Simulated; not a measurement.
The gradient vanishes at this geometry of H3O3Si (point group Cs).

```xyz
7

O     -1.3856    -0.6180     0.0000
Si     0.1769    -0.0789     0.0000
O      0.8927    -1.6083     0.0000
O     -0.1648     1.5919     0.0000
H     -2.0242     0.1153     0.0000
H      1.8644    -1.5419     0.0000
H      0.6406     2.1396     0.0000
```
Charge 0, spin multiplicity 2.

### Question
Minimum or saddle, according to PBE/def2-TZVP, unrestricted?

### Answer
First-order saddle, 368i cm⁻¹. Modes (cm⁻¹): 368i, 267, 345, 389, 441, 522, 599, 794, 809, 842, 896, 940 (the lowest ones). The lowest imaginary mode moves mainly Si2, O3, O4, H6. Stepping along it and relaxing lowers the energy by 86.6 kJ/mol: the bonds are kept (that point against this one: O–Si 1.66 against 1.65/1.69/1.71 Å; sorted bond angles differing by up to 59°, as the planar, T-shaped SiO₃ unit turns pyramidal), and the point group is then C3 (minimum). At the final point <S²> = 0.75.
